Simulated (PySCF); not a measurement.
BeF$_{2}$ (SMILES [F][Be][F]), singlet, geometry from GFN2-xTB (such geometries of metal compounds can be far from the true shape).

The PySCF input:
```python
from pyscf import gto, scf, dft

mol = gto.M(
    atom='''
Be    0.000000    0.000000    0.000000
F    -0.000000   -0.000000   -1.369539
F     0.000000    0.000000    1.369539
''',
    basis='def2-tzvp',
    charge=0,
    spin=0,
    verbose=4,
)

mf = dft.RKS(mol)
mf.xc = 'wb97x'
mf.kernel()
mf.analyze()
```

**Question.** Estimate the HOMO energy that WB97X/def2-TZVP run with PySCF returns for this input.

**Answer.** -14.35 eV

**Question.** Give the HOMO-LUMO gap at the level WB97X/def2-TZVP.

**Answer.** 15.32 eV
